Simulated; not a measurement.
Reactions of `[OH][Al]([SiH3])[SnH3]`.

Computed with an electronic-structure code on PBE0-D4/def2-TZVP structures; ΔE is electronic, products minus reactants. CCSD(T)/CBS is the MP2 limit (def2-TZVPP, def2-QZVPP) plus CCSD(T) − MP2 in def2-TZVPP, frozen cores. This one scheme is used for every species. Functionals use def2-TZVPP. def2 core potentials past Kr. For Sn outer-core shells are correlated without core-valence functions, which leaves a few kJ/mol of doubt a bond. One conformer a species, not always the lowest.

```csv
reaction,PBE-D4 (kJ/mol),ωB97X-V (kJ/mol),MP2/CBS(def2) (kJ/mol),HF/CBS(def2) (kJ/mol),CCSD(T)/CBS(def2) (kJ/mol)
`[OH][Al]([SiH3])[SnH3]` + NH₃ → `[NH2][Al]([OH])[SiH3]` + `[SnH4]`,-36,-52,-45,-63,-44
`[OH][Al]([SiH3])[SnH3]` + `C[NH][AlH][Cl]` → `[SiH3][Al]([Cl])[SnH3]` + `C[NH][AlH][OH]`,7,7,6,5,6
`[OH][Al]([SiH3])[SnH3]` + CH₄ → `[CH3][Al]([OH])[SiH3]` + `[SnH4]`,55,45,56,46,54
`[OH][Al]([SiH3])[SnH3]` + `C#CN` → `C#C[NH][SnH3]` + `[OH][AlH][SiH3]`,54,39,38,30,42
`[OH][Al]([SiH3])[SnH3]` + `CSC=O` → `O=[CH][Al]([OH])[SiH3]` + `C[S][SnH3]`,58,35,35,17,33
`[OH][Al]([SiH3])[SnH3]` + `FCS` → `FC[S][SnH3]` + `[OH][AlH][SiH3]`,-1,-12,-15,-17,-10
`[OH][Al]([SiH3])[SnH3]` + `OBO` → `OB[O][SnH3]` + `[OH][AlH][SiH3]`,34,14,17,3,18
`[OH][Al]([SiH3])[SnH3]` + `FCCF` → `[OH][AlH][SiH3]` + `FC[CH](F)[SnH3]`,88,80,83,91,84
`[OH][Al]([SiH3])[SnH3]` + `CB(C)O` → `C[B](C)[SnH3]` + `[OH][Al]([OH])[SiH3]`,64,55,45,57,51
`[OH][Al]([SiH3])[SnH3]` + `N[SiH](O)F` → `N[SiH](F)[O][SnH3]` + `[OH][AlH][SiH3]`,24,4,8,-7,9
```

Largest T1 diagnostic: 0.016, for `CSC=O`.

Wall times of runs on species here (4 to 13 atoms): PBE-D4/def2-TZVPP single point (26 runs), 0.3 to 5.5 s each; PBE0-D4/def2-TZVP vibrational analysis (19 runs), 1.7 s to 4.2 min each. They ran on 2 to 4 threads of various AMD EPYC, Arm Neoverse and Intel Xeon processors (where recorded). Some hosts were shared with other jobs. The program was a development build.
